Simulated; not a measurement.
Reactions of CH4O2SSi, SMILES `OC1S[SiH]1O`.

Isolated molecules relaxed with PBE0-D4/def2-TZVP; ΔE leaves out vibrations. CCSD(T)/CBS is the MP2 limit (def2-TZVPP, def2-QZVPP) plus CCSD(T) − MP2 in def2-TZVPP, frozen cores. This one scheme is used for every species, atoms too. DFT in def2-TZVPP. Open shells (•) are unrestricted, without spin–orbit coupling. Spin–orbit coupling would lower the free atoms: a little for C, O, S, Si. One conformer a species, not always the lowest.

| reaction | CCSD(T)/CBS(def2) (kJ/mol) |
| --- | --- |
| `O[C@@H]1S[Si@@H]1O` → `O=C(S)O[SiH3]` | ? |
| `O[C@@H]1S[Si@@H]1O` → `O=CS[SiH2]O` | ? |
| `O[C@@H]1S[Si@@H]1O` + H–F → `O[Si@H]1S[C@H]1F` + H₂O | ? |
| `O[C@@H]1S[Si@@H]1O` → `O=C[SiH](O)S` | -36 |
| `O[C@@H]1S[Si@@H]1O` → `O[SiH]1OCS1` | -157 |
| `O[C@@H]1S[Si@@H]1O` + H₂ → `O[SiH]1CS1` + H₂O | -107 |
| `O[C@@H]1S[Si@@H]1O` + H₂ → `OC1[SiH2]S1` + H₂O | 85 |
| `O[C@@H]1S[Si@@H]1O` → C• + 4 H• + 2 O• + S• + Si• | 3343 |
| `O[C@@H]1S[Si@@H]1O` + H–F → `O[C@@H]1S[Si@H]1F` + H₂O | -28 |
| `O[C@@H]1S[Si@@H]1O` → `O[Si]1(S)CO1` | -77 |

(1) Fill in the missing values. (An estimate is asked.)

Largest T1 diagnostic: 0.016, for `O=CS[SiH2]O`.

## Answers

(1) Computed: `O[C@@H]1S[Si@@H]1O` → `O=C(S)O[SiH3]`: +18.7 kJ/mol; `O[C@@H]1S[Si@@H]1O` → `O=CS[SiH2]O`: -58.2 kJ/mol; `O[C@@H]1S[Si@@H]1O` + H–F → `O[Si@H]1S[C@H]1F` + H₂O: +12.2 kJ/mol.

Wall-clock times of runs on species here (2 to 9 atoms): CCSD(T)/def2-QZVPP single point (3 runs), 0.15 to 1.4 s each on 2 threads; PBE0-D4/def2-TZVP vibrational analysis (9 runs), 0.15 s to 3.1 min each on 2 to 4 threads. They ran on various AMD EPYC, Arm Neoverse and Intel Xeon processors (where recorded). Some hosts were shared with other jobs. The program was a development build.
